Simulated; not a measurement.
Rg, configuration [Rn] 5f14 6d10 6f1 (a chosen configuration; the ground configuration is not known).

All-electron calculation, scalar-relativistic Kohn-Sham, LDA (Slater exchange, VWN5 correlation), spin-unpolarised, spherical densities, point nucleus. Program: a radial shooting solver on a logarithmic mesh with Libxc functionals.

Energy parts (hartree):
part                        energy
total                  -45901.3523
kinetic                 61344.9001
electron-nucleus      -122945.7612
Hartree                 16350.4853
exchange-correlation     -650.9765

Orbitals (lengths in bohr, moments of r in powers of bohr; <r^-3> diverges for s and p1/2; r(90%) holds 90 % of the orbital's charge):
| orbital | occ. | eigenvalue (hartree) | <r^-3> | r(90%) |
|---|---|---|---|---|
| 1s | 2 | -6938.872 | - | 0.0189 |
| 2s | 2 | -1406.753 | - | 0.0660 |
| 2p | 6 | -1055.674 | 111400 | 0.0693 |
| 3s | 2 | -375.7398 | - | 0.161 |
| 3p | 6 | -282.1848 | 29210 | 0.178 |
| 3d | 10 | -225.9541 | 2590 | 0.169 |
| 4s | 2 | -106.6723 | - | 0.332 |
| 4p | 6 | -76.47936 | 8444 | 0.376 |
| 4d | 10 | -55.09394 | 704.9 | 0.397 |
| 4f | 14 | -35.06670 | 165.4 | 0.390 |
| 5s | 2 | -27.44305 | - | 0.646 |
| 5p | 6 | -17.42221 | 2404 | 0.755 |
| 5d | 10 | -9.67268 | 176.1 | 0.869 |
| 5f | 14 | -2.58508 | 29.31 | 1.10 |
| 6s | 2 | -4.96408 | - | 1.33 |
| 6p | 6 | -2.33720 | 462.2 | 1.71 |
| 6d | 10 | -0.49768 | 17.64 | 2.74 |
| 6f | 1 | -0.01617 | 0.0004496 | 24.3 |
| 7s | 0 | -0.55688 | - | 3.52 |
| 7p | 0 | -0.19860 | 34.48 | 5.46 |
| 7d | 0 | -0.03809 | 0.2122 | 16.9 |
| 7f | 0 | -0.00049 | 0.0003198 | 45.1 |

The highest occupied level is 6f at -0.440 eV. The configuration is held as typed, so some empty levels lie below it. Summed over all electrons, <r^2> = 400.0 bohr^2, which gives a Langevin (diamagnetic) susceptibility term of -317 x 10^-6 cm^3/mol. The density falls to 0.001 e/bohr^3 at r = 4.00 bohr.

Time and hardware: the run behind this took 0.32 s on one thread (processor not recorded).
